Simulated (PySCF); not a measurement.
Input for PySCF:
```python
from pyscf import gto, scf, dft

mol = gto.Mole()
mol.atom = '''
    C     0.081337    1.122037   -0.125507
    S    -0.072916   -0.562038    0.133098
    H     0.801812   -0.957823   -0.794812
    H    -0.532767    1.739243    0.497872
    H     0.409589    1.478970   -1.079581
'''
mol.basis = 'def2-svpd'
mol.charge = 0
mol.spin = 1
mol.verbose = 4
mol.build()

mf = dft.UKS(mol)
mf.xc = 'pbe0'
mf.grids.atom_grid = (99, 590)
mf.grids.prune = None
mf.kernel()
```

Problem. Predict the HOMO energy from PBE0/def2-SVPD run with PySCF.

Solution. -5.47 eV

Problem. Predict the total energy from PBE0/def2-SVPD.

Solution. -437.7011 Eh

Problem. What nuclear repulsion energy does PBE0/def2-SVPD give?

Solution. 51.0672 Eh

Problem. What number of basis functions does PBE0/def2-SVPD give?

Solution. 71

Problem. What dipole moment does PBE0/def2-SVPD give?

Solution. 0.93 D

Problem. Estimate the Mulliken (on the basis functions themselves) charges in atom order that PBE0/def2-SVPD returns for this input.

Solution. C1 0.29, S2 -0.32, H3 0.27, H4 -0.15, H5 -0.09. Mulliken charges are unreliable in a basis with diffuse functions such as this one, so their signs don't show the polarity of the bonds.

These values belong to the state on which the SCF converged, which isn't shown to be the lowest.
